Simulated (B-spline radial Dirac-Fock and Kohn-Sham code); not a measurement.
Core and valence levels of Md¹⁶⁺

System: the Md¹⁶⁺ ion in the configuration [Xe] 4f14 5d10 5f5 6s2; nuclear rms radius 5.8921 fm (A = 258).

Level of theory: ΔSCF Dirac-Fock with Breit, self-energy and vacuum polarisation, finite nucleus, configuration average; a radial B-spline solver. No correlation. Energies are counted from the vacuum level.

All terms are in eV, carry their sign (relaxation lowers the binding energy) and add up to the binding energy; ⟨r⟩ is the mean radius of the orbital in the initial state.

```tsv
subshell	−ε (Koopmans)	relaxation	Gaunt	retardation	QED	binding energy	⟨r⟩ (bohr)
K	147001.6	-107.30	-741.14	72.23	-358.93	145866.5	0.012
L1	28954.1	-61.29	-95.30	7.74	-63.30	28742.0	0.049
L2	28003.8	-67.95	-159.07	13.78	-8.18	27782.3	0.039
L3	21839.9	-59.64	-95.14	23.97	-8.94	21700.1	0.050
M1	7857.3	-32.40	-19.86	1.71	-14.79	7791.9	0.127
M2	7421.1	-34.30	-32.58	2.23	-2.36	7354.1	0.119
M3	5953.7	-29.78	-18.97	5.03	-2.50	5907.4	0.139
M4	5282.5	-33.85	-14.45	1.48	0.95	5236.7	0.120
M5	5004.8	-32.44	-10.27	1.61	0.29	4964.0	0.126
N1	2392.6	-12.92	-4.95	0.44	-4.06	2371.1	0.274
N2	2188.4	-13.22	-8.14	0.53	-0.55	2167.1	0.271
N3	1782.9	-10.99	-4.30	1.28	-0.62	1768.3	0.309
N4	1463.5	-11.47	-2.69	0.24	0.30	1449.8	0.302
N5	1391.5	-10.85	-1.65	0.29	0.13	1379.4	0.313
N6	970.2	-12.08	-0.26	-0.09	0.30	958.1	0.296
N7	950.4	-11.75	0.22	-0.08	0.23	939.0	0.301
O1	810.8	-3.41	-1.31	0.12	-1.10	805.1	0.555
O2	722.5	-3.29	-2.06	0.13	-0.12	717.1	0.570
O3	614.0	-2.46	-1.04	0.34	-0.14	610.7	0.642
O4	480.3	-2.16	-0.51	0.05	0.09	477.7	0.685
O5	463.2	-1.95	-0.28	0.06	0.05	461.1	0.708
O6,7	311.3	-1.28	0.09	-0.02	0.06	310.2	0.826
P1	341.3	-0.51	-0.40	0.03	-0.34	340.1	1.061
```

For the deepest level, K (1s), the Breit terms make up -0.459 % of the binding energy, QED -0.246 % and orbital relaxation -0.074 %.

Spin-orbit splittings: 2p 6082.2 eV, 3p 1446.6 eV, 3d 272.7 eV, 4p 398.7 eV, 4d 70.47 eV, 4f 19.12 eV, 5p 106.4 eV, 5d 16.61 eV.

Going to the tabulated ground configuration of the next ion removes an electron from O6,7 (5f), computed at 310.2 eV. NIST lists 334 ± 16 eV as the ionisation energy of this species (theoretical), +23.80 eV from the computed value. Where a p, d or f shell is open in either ion the computed value averages over both j values and all terms, while the table refers to the lowest levels; that difference holds spin-orbit splitting (largest in heavy or highly charged ions), term energies where several electrons share open shells, and correlation, and it can reach 10 % or more.
